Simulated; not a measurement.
Values are calculated unless marked as measured or tabulated.
Species: He II. Configuration: 1s1 (the NIST ground configuration).

Code: a radial shooting solver on a logarithmic mesh with Libxc functionals. Model: scalar-relativistic Kohn-Sham, PBE, spin-polarised, spherical densities, finite nucleus; open shells are filled with parallel spins first; Gaussian nuclear charge, rms radius 1.6755 fm.

Energy parts (Ry):
| part | energy |
|---|---|
| total | -3.98776 |
| kinetic | 3.97638 |
| electron-nucleus | -7.97520 |
| Hartree | 1.23807 |
| exchange-correlation | -1.22701 |

Orbitals (lengths in bohr, moments of r in powers of bohr):
| orbital | occ. | eigenvalue (Ry) | <r> |
|---|---|---|---|
| 1s up | 1 | -3.08993 | 0.7605 |

The highest occupied level is 1s up at -42.041 eV. The spin density at the nucleus is 2.597 e/bohr^3 (1s 2.597). For comparison, the ionisation energy in NIST's Atomic Spectra Database is 54.418 eV (theoretical). In exact Kohn-Sham theory the highest level is minus the ionisation energy, but local and semilocal functionals leave it too shallow, through self-interaction and a potential that decays too fast; potentials with the right tail come closer. The density falls to 0.001 e/bohr^3 at r = 1.99 bohr. The electron density at the nucleus is 2.597 e/bohr^3 (large components only).

Time and hardware: the run behind this took 0.03 s on one thread (processor not recorded).
